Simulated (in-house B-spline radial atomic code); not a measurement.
# Ionising Np III (Np2+) with different functionals

Computed with an all-electron radial atomic-structure program (B-spline basis): four-component Dirac-Coulomb Hamiltonian, Fermi nucleus of rms radius 5.74355 fm, spin-restricted, spherical fractional occupations for the functionals. The ionisation energy is the difference of two self-consistent energies, [Rn] 5f5 → [Rn] 5f4, without Breit or QED terms; ε is the level of the shell that loses the electron (mean over j). The electron is taken from both j subshells in proportion to 2j + 1, so the result is a j average, not the step between ground levels.

Hybrids are left out here: with spherical fractional occupations of an open shell their exact exchange keeps a self-interaction that integer-occupation calculations don't have.

```
           method  rung  ΔSCF (eV)  -ε(5f) (eV)
         LDA VWN5   LDA      20.61        14.44
 relativistic LDA   LDA      20.74        14.54
         LDA PW92   LDA      20.61        14.43
LDA exchange-only   LDA      19.07        13.00
              PBE   GGA      20.36        14.20
           PBEsol   GGA      20.39        14.21
             BLYP   GGA      20.19        14.05
             RPBE   GGA      20.32        14.15
             PW91   GGA      20.44        14.27
             BP86   GGA      20.45        14.27
             AM05   GGA      20.38        14.19
             OLYP   GGA      20.52        14.29
```

(1) How do they compare with the NIST value?

## Answers

(1) NIST lists 19.7 eV ± 0.4 (semi-empirical, ground level to ground level). Errors run from -0.63 to +1.04 eV; BLYP is closest (+0.49 eV), though others lie within the uncertainty of it, and part of that can be cancellation, since the calculations leave out Breit-QED terms, spin polarisation, the choice among j levels, multiplet and fine-structure energies.

Cost: 12 timed runs behind this needed 3.1 to 3.5 s of wall time each (median 3.2 s), on one thread (processor not recorded).
